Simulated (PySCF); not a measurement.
C3H6SeSi.
SMILES with atom numbers: `[CH2:1]=[C:2]1[CH2:3][SiH2:4][Se:5]1` (hydrogens: H6, H7 on C1; H8, H9 on C3; H10, H11 on Si4)

Computed with PySCF 2.14.0, PBE0-D3(BJ)/def2-SVP geometry optimisation, gas phase.

Question: What internal coordinates does the optimisation give?

Answer: 
| bond | length (bohr) | order |
| --- | --- | --- |
| C1=C2 | 2.518 | double |
| C2–C3 | 2.867 | single |
| C3–Si4 | 3.583 | single |
| Si4–Se5 | 4.327 | single |
| C2–Se5 | 3.661 | single |
| C1–H6 | 2.068 | single |
| C1–H7 | 2.064 | single |
| C3–H8, C3–H9 | 2.083 | single |
| Si4–H10, Si4–H11 | 2.821 | single |

Bonds in one row agree within 0.02 bohr and their mean is given. Orders are formal, as drawn. A selection of angles:
| angle | degrees |
| --- | --- |
| C2–C1–H6 | 120.0 |
| C2–C1–H7 | 122.2 |
| H6–C1–H7 | 117.8 |
| C1–C2–C3 | 128.3 |
| C1–C2–Se5 | 125.4 |
| C3–C2–Se5 | 106.3 |
| C2–C3–Si4 | 96.4 |
| C2–C3–H8 | 113.0 |
| C2–C3–H9 | 111.1 |
| Si4–C3–H8 | 116.9 |
| Si4–C3–H9 | 111.4 |
| H8–C3–H9 | 107.8 |
| C3–Si4–Se5 | 82.5 |
| C3–Si4–H10 | 116.1 |
| C3–Si4–H11 | 116.8 |
| Se5–Si4–H10 | 115.1 |
| H10–Si4–H11 | 108.6 |
| C2–Se5–Si4 | 73.9 |

Dihedral angles: C1–C2–C3–Si4 -170° (antiperiplanar); C2–C3–Si4–Se5 -7° (synperiplanar); C3–Si4–Se5–C2 6° (synperiplanar); C1–C2–Se5–Si4 171° (antiperiplanar). The mirror-image conformer, all signs reversed, is as good.

The 4-membered ring C2–C3–Si4–Se5 has internal angles of 73.9° to 106.3°; it is slightly puckered (a soft mode that the optimisation may not have finished), 0.05 Å rms from its mean plane, widest ring torsion 9°. The C–C distances run from 1.332 Å (C1=C2, drawn double) to 1.517 Å (C2–C3, drawn single), a spread of 0.185 Å. Si4 (SiH2 silicon) has angles from 82.5° to 116.8°. Se5 (selenium bonded to C and Si) is bent (angle 73.9°).

Point group: C1 (no symmetry element, even within 0.4 Å). Not checked by PBE0-D3(BJ)/def2-SVP frequencies. One conformer, not necessarily the lowest.

Timing: the PBE0-D3(BJ)/def2-SVP geometry optimisation behind this (11 atoms in its input) took 60 s on one thread of Arm Neoverse V2, with a peak memory of 0.51 GiB. The host was shared, so the time is rough.
